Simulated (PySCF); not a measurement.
# Spinor energies of Bk⁸⁰⁺ (berkelium, charge +80)

Start: [Ne] 3s2 3p5; 3p1/2 filled at m_j = -1/2, +1/2; 3p3/2 filled at m_j = -1/2, +1/2, +3/2. Calculated with PySCF 2.14 in an uncontracted even-tempered set (17 s from 33 bohr⁻², ratio 2.4; 15 p from 43 bohr⁻², ratio 2.4; 4 d from 150 bohr⁻², ratio 2.6; 4 f from 220 bohr⁻², ratio 2.6): generalised Hartree-Fock with the X2C-1e Hamiltonian and a Gaussian nucleus; one run each with spin-orbit coupling (SO) switched off, then screened by Boettger's factors.

```
spinor shell  electrons  ε, spin-free (eV)  ε, screened SO (eV)  weight of nominal j (screened SO)  rms radius, screened SO (bohr)
       1s1/2          2          -139886.5            -139772.3                              1.000                          0.0140
       2s1/2          2           -32654.7             -32617.2                              1.000                          0.0565
       2p1/2          2           -28015.6             -31803.1                              1.000                          0.0470
       3s1/2          2           -12896.4             -12884.4                              1.000                           0.138
       3p1/2          2           -11562.8             -12565.7                              1.000                           0.130
       3p3/2          3           -11562.8             -11206.1                              1.000                           0.146
```

(1) Where does 2p3/2 lie, and what is the 2p spin-orbit splitting (screened SO)?

```csv
quantity,spin-free,screened SO
E (hartree),-23689.21092,-23819.74521
M_J,3/2,3/2
⟨J²⟩,3.750,3.750
⟨L²⟩,2.000,2.166
⟨S²⟩,0.750,0.916
```

Each row is a mean over spinors that exchange with the open shell spreads, by up to 39.521 eV (3s1/2).

Breit and QED terms are absent; they matter most for the inner s and p1/2 levels.

Densities and radii are taken from the X2C orbitals without a picture-change correction, which distorts them close to the nucleus.

Without spin-orbit coupling the j labels of p, d and f shells carry no meaning; the spin-free column gives the mean over the occupied spinors of each nl shell.

## Answers

(1) At -26719.3 eV, 5083.8 eV above 2p1/2.

Of two timed runs behind this, the shorter needed 5.2 s of wall time and the longer 7.4 s, on one thread of Intel Xeon Platinum 8375C. The hosts were shared, so the times are rough. Work shared with other runs, such as the integrals, isn't counted.
